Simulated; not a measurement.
Frontier orbitals of `C[O][Ag-][P+](C)(C)C`.

The species carries charge 0 and has multiplicity 1. Correlated methods include outer-core shells of Ag, which these sets cover unevenly. Ag takes the def2 core potential. The geometry is a stationary point of PBE0-D4/def2-TZVP. It is one conformer, not always the lowest. Basis def2-TZVPP.

Orbital energies of one run (eV). Highest occupied ones, from the top: -4.30, -4.58, -6.32, -7.46, -7.58, -7.58, -7.85, -8.49, -9.32, -9.44, -9.56, -9.57, -10.30, -10.72. Empty: -0.88, -0.79, -0.55, 0.15, 0.99, 1.01.

(1) Which functional gave them?
A. BHLYP
B. BLYP
C. B97M-V
D. revPBE

Results:

(1) C. HOMO energies: B97M-V -4.30, revPBE -3.94, BHLYP -6.63, BLYP -3.94 eV.

Wall time of a run on this molecule: PBE0-D4/def2-TZVP relaxation, 29 s. It ran on one NVIDIA H100 GPU, with 4 threads of AMD EPYC 7R13. Shared host and GPU; development build.
